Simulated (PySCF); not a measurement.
**What settings do to a single point of HgF2**

The sound run of HgF2 (singlet) uses PySCF 2.14.0, RKS BP86, Hg def2-SVP with ECP60, F def2-SVP; non-relativistic Hamiltonian with scalar-relativistic core potentials where named; density fitting; no spin-orbit coupling, grid (50, 194), threshold 1e-8 Eh and 55 cycles, at the relaxed geometry:

```xyz
3

Hg    0.0000    0.0000    0.0000
F     0.0000    0.0000    1.9362
F     0.0000    0.0000   -1.9362
```

There Hg1 has a Mulliken charge of 0.73 e and the dipole about the centre of mass is 0.00 D. Each run below changes one thing and starts from free metal ions and neutral atoms unless it says otherwise; with 55 cycles, smearing, a level shift and second-order steps follow where DIIS fails, and their cycles count. Energy shifts count from the sound run.

```csv
change,outcome,cycles,energy shift (eV),largest force component (eV/Å),charge on Hg1 (e),dipole about the centre of mass (D)
"start from the bare core Hamiltonian, limit 75 cycles",converged,11,0.0000,0.01,0.74,0.00
"spin (2S) set to 3, limit 79 cycles",refused,–,–,–,–,–
threshold 0.0001,converged,8,0.0000,0.00,0.73,0.00
```

(1) How does the run with this change end: all coordinates × 1.12?

Forces carry noise of the integration grid, about 0.01 to 0.03 eV/Å.

Results:

(1) outcome converged, cycles 10, energy shift (eV) 0.79, largest force component (eV/Å) 2.72, charge on Hg1 (e) 0.69, dipole about the centre of mass (D) 0.00.

Cost: 5 of the runs behind this (PySCF; inputs of 3 atoms) took 1.6 to 5.8 s of wall time each (median 2.1 s), on 2 threads of Intel Xeon Platinum 8259CL (Skylake/Cascade Lake). The hosts were shared, so the times are rough.
